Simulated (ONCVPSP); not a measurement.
## Scattering properties, ONCV potential for plutonium (Pu)

| Quantity | Value |
| --- | --- |
| Element | Pu (Z = 94) |
| Generator | ONCVPSP 4.0.1 |
| Type | optimised norm-conserving Vanderbilt (ONCV) |
| Functional | PW91 |
| Relativity | fully relativistic |
| Frozen core | [Xe] 4f14 |
| Valence charge | 26 |
| Reference configuration | 5d10 5f6 6s2 6p6 7s2 |
| Partial waves | 6s+7s: rc 2.65 bohr, ncon 4, nbas 8, qcut 3.5 1/bohr, 2 projectors; 6p: rc 2.45 bohr, ncon 4, nbas 9, qcut 5.7 1/bohr, 2 projectors, debl 1.6 Ha; 5d: rc 0.80 bohr, ncon 3, nbas 8, qcut 10.3 1/bohr, 2 projectors, debl 1.8 Ha; 5f: rc 1.65 bohr, ncon 5, nbas 9, qcut 10.5 1/bohr, 2 projectors, debl 4.1 Ha |
| Local potential | polynomial inside 0.50 bohr (lpopt 5, dvloc0 0 Ha) |
| Core correction | Teter function, fcfact 2.25, rcfact 1.45 |

Open shells are filled in proportion to 2j + 1.

In the d channel the program set the typed energies aside and used -3.739, 0.250 Ha (j = l + 1/2; the other j can differ).

The phase is arctan(r·R′/R) of the radial function R(r), unwrapped; energies in Ha, scanned from -5 to 5 Ha. A pole is an energy at which the radial function vanishes at the test radius. The pseudo phase is shifted by a multiple of π to meet the all-electron one at the reference energy, and phase errors are pseudo minus all-electron; the curves can meet again beyond the range given. Levels narrower than the energy grid can be missing from the lists of poles. Where the grid stepped over a known ghost or core level, its pole and its step of π were put in at the level’s energy.

| channel | radius (bohr) | reference energy (Ha) | poles, all-electron | poles, pseudo | unbroken range about the reference energy with phases within 0.05 rad | phase error 1 Ha above the reference energy (rad) |
| --- | --- | --- | --- | --- | --- | --- |
| s | 2.70 | -0.14 | -1.73, 1.95 | -1.73, 1.76, 3.89 | below 2.1 | -0.006 |
| p3/2 | 2.48 | -0.74 | -0.29, 4.32 | -3.99, -0.29, 4.25 | above -4.0 | -0.000 |
| p1/2 | 2.48 | -1.10 | -0.86, 3.50 | -1.32, -0.86, 3.50 | above -1.3 | +0.000 |
| d5/2 | 0.81 | -3.74 | none | none | the whole range | +0.000 |
| d3/2 | 0.81 | -4.08 | none | none | the whole range | +0.000 |
| f7/2 | 1.67 | -0.06 | 0.79 | 0.79 | the whole range | +0.000 |
| f5/2 | 1.67 | -0.09 | 0.71 | 0.71 | the whole range | +0.000 |

Note: ghosts flagged at negative energy: s at -1680.8 eV, s at -340.4 eV, p3/2 at -1278.4 eV, p3/2 at -108.6 eV, p1/2 at -1172.4 eV and 1 more; GHOST(+) flagged for d5/2 at 333.9 eV, d3/2 at 448.7 eV. A true bound ghost makes a file unfit for plane-wave use.

Phases in the f5/2 channel:

```json
{"E (Ha)": "-4.96", "all-electron": "1.337", "pseudo": "1.337"}
{"E (Ha)": "-4.48", "all-electron": "1.321", "pseudo": "1.321"}
{"E (Ha)": "-4.00", "all-electron": "1.302", "pseudo": "1.302"}
{"E (Ha)": "-3.52", "all-electron": "1.277", "pseudo": "1.277"}
{"E (Ha)": "-3.04", "all-electron": "1.245", "pseudo": "1.245"}
{"E (Ha)": "-2.56", "all-electron": "1.200", "pseudo": "1.200"}
{"E (Ha)": "-2.08", "all-electron": "1.130", "pseudo": "1.130"}
{"E (Ha)": "-1.60", "all-electron": "1.008", "pseudo": "1.008"}
{"E (Ha)": "-1.12", "all-electron": "0.730", "pseudo": "0.731"}
{"E (Ha)": "-0.64", "all-electron": "-0.093", "pseudo": "-0.093"}
{"E (Ha)": "-0.16", "all-electron": "-1.077", "pseudo": "-1.077"}
{"E (Ha)": "0.32", "all-electron": "-1.433", "pseudo": "-1.433"}
{"E (Ha)": "0.80", "all-electron": "-1.596", "pseudo": "-1.595"}
{"E (Ha)": "1.28", "all-electron": "-1.707", "pseudo": "-1.706"}
{"E (Ha)": "1.76", "all-electron": "-1.812", "pseudo": "-1.811"}
{"E (Ha)": "2.24", "all-electron": "-1.943", "pseudo": "-1.943"}
{"E (Ha)": "2.72", "all-electron": "-2.156", "pseudo": "-2.155"}
{"E (Ha)": "3.20", "all-electron": "-2.591", "pseudo": "-2.590"}
{"E (Ha)": "3.68", "all-electron": "-3.381", "pseudo": "-3.381"}
{"E (Ha)": "4.16", "all-electron": "-3.989", "pseudo": "-3.989"}
{"E (Ha)": "4.64", "all-electron": "-4.269", "pseudo": "-4.269"}
```

The phases are scanned on a grid, which can step over a narrow ghost, so a range of agreement may be shorter than given.

Time and hardware: the ONCVPSP run behind this took 11 s on one thread (processor not recorded).
